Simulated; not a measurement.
Reactions of C₂H₉AlOSi, SMILES `C[SiH2][Al]([CH3])[OH]`.

Isolated molecules relaxed with PBE0-D4/def2-TZVP; ΔE leaves out vibrations. CBS: MP2 limit from def2 TZ/QZ plus the TZ coupled-cluster correction, frozen cores. This one scheme is used for every species. Functionals use def2-TZVPP. For Br outer-core shells are correlated without core-valence functions, which leaves a few kJ/mol of doubt a bond. Scalar relativity is left out up to krypton. One conformer a species, not always the lowest.

| reaction | MP2/CBS(def2) (kcal/mol) | CCSD/CBS(def2) (kcal/mol) | r2SCAN-D4 (kcal/mol) | CCSD(T)/CBS(def2) (kcal/mol) |
| --- | --- | --- | --- | --- |
| `C[SiH2][Al]([CH3])[OH]` + `CS[SiH](O)F` → `CO[SiH](F)SC` + `[CH3][Al]([OH])[SiH3]` | 23.1 | 21.1 | 21.2 | 21.3 |
| `C[SiH2][Al]([CH3])[OH]` + `CBS` → `CBS[SiH2]C` + `[CH3][AlH][OH]` | -17.1 | -14.1 | -13.2 | -14.1 |
| `C[SiH2][Al]([CH3])[OH]` + `N[SiH2]F` → `C[SiH2]N[SiH2]F` + `[CH3][AlH][OH]` | -16.3 | -14.8 | -12.9 | -14.3 |
| `C[SiH2][Al]([CH3])[OH]` + HBr → `[CH3][Al]([OH])[Br]` + `C[SiH3]` | -45.1 | -43.0 | -42.0 | -42.3 |
| `C[SiH2][Al]([CH3])[OH]` + `SS` → `C[SiH2]SS` + `[CH3][AlH][OH]` | -18.8 | -15.6 | -15.1 | -15.8 |
| `C[SiH2][Al]([CH3])[OH]` + H₂O → `[CH3][Al]([OH])[OH]` + `C[SiH3]` | -35.7 | -34.4 | -33.9 | -33.6 |
| `C[SiH2][Al]([CH3])[OH]` + `[NH2][ZnH]` → `C[SiH2][Zn][NH2]` + `[CH3][AlH][OH]` | -6.7 | -5.7 | -4.7 | -5.5 |
| `C[SiH2][Al]([CH3])[OH]` + `C[Si]N` → `CC[Si]N` + `C[SiH2][AlH][OH]` | 13.6 | 13.2 | 14.5 | 13.3 |
| `C[SiH2][Al]([CH3])[OH]` + H₂ → `[CH3][AlH][OH]` + `C[SiH3]` | -5.1 | -6.2 | -3.6 | -4.8 |
| `C[SiH2][Al]([CH3])[OH]` + `C=CCCC` → `C/C=C/CCC` + `C[SiH2][AlH][OH]` | 8.5 | 8.5 | 9.0 | 8.6 |

Largest T1 diagnostic: 0.016, for `[NH2][ZnH]`.

Wall times of runs on species here (2 to 18 atoms): PBE0-D4/def2-TZVPP single point (24 runs), 0.05 to 15 s each on 2 to 4 threads, plus one NVIDIA H100 GPU for 2 of the runs; PBE0-D4/def2-TZVP vibrational analysis (19 runs), 0.15 s to 4.9 min each on 2 to 4 threads. They ran on various AMD EPYC, Arm Neoverse and Intel Xeon processors (where recorded). Some hosts and some GPUs were shared, so the times are rough. The program was a development build.
